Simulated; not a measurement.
Series Mo(CO)5L: vertical IE (eV) at several levels, gas phase, relaxed structures. Core potentials for Mo in the def2 sets, no spin–orbit coupling. Singlets are spin-restricted. Names give formal oxidation states. The structures are stationary points that may keep the symmetry of their start. Remarks come from the PBE and PBE0 runs and from stability tests at other levels; not every state was tested. HOMO above LUMO (over both spins in singlets and doublets, within one spin in higher multiplets; at PBE or PBE0), or a gap under 0.15 eV within one spin, warns that the state may not be the lowest or that an electron is smeared out.

```csv
species,state,geometry,PBE-D4/def2-TZVP,PBE0-D4/def2-TZVP,remarks
Mo(CNH)(CO)5 (C6HMoNO5),singlet to doublet,PBE-D4/def2-SVP,8.35,8.26,gap within one spin near zero at PBE or PBE0 (+1 doublet)
Mo(C(OH)H)(CO)5 (C6H2MoO6),singlet to doublet,r2SCAN-D4/def2-SVP,8.07,7.95,–
Mo(SeMe2)(CO)5 (C7H6MoO5Se),singlet to doublet,r2SCAN-D4/def2-SVP,7.91,7.86,no other spin run
```

(1) Estimate the column for r2SCAN-D4/def2-TZVP.

(1) Mo(CNH)(CO)5 (C6HMoNO5) 8.35; Mo(C(OH)H)(CO)5 (C6H2MoO6) 8.04; Mo(SeMe2)(CO)5 (C7H6MoO5Se) 7.91.

Over the 3 species that have every level, the mean is 8.11 at PBE-D4/def2-TZVP, 8.10 at r2SCAN-D4/def2-TZVP, 8.02 at PBE0-D4/def2-TZVP.

Run times: 33 timed runs behind this (inputs of 14 to 20 atoms) took 6.5 s to 2.8 min of wall time each (median 17 s), on 2 to 4 threads of AMD EPYC 7R13 or Intel Xeon at 2.5 GHz, plus one NVIDIA H100 GPU for 20 of the runs. The hosts and some GPUs were shared, and the program was a development build.
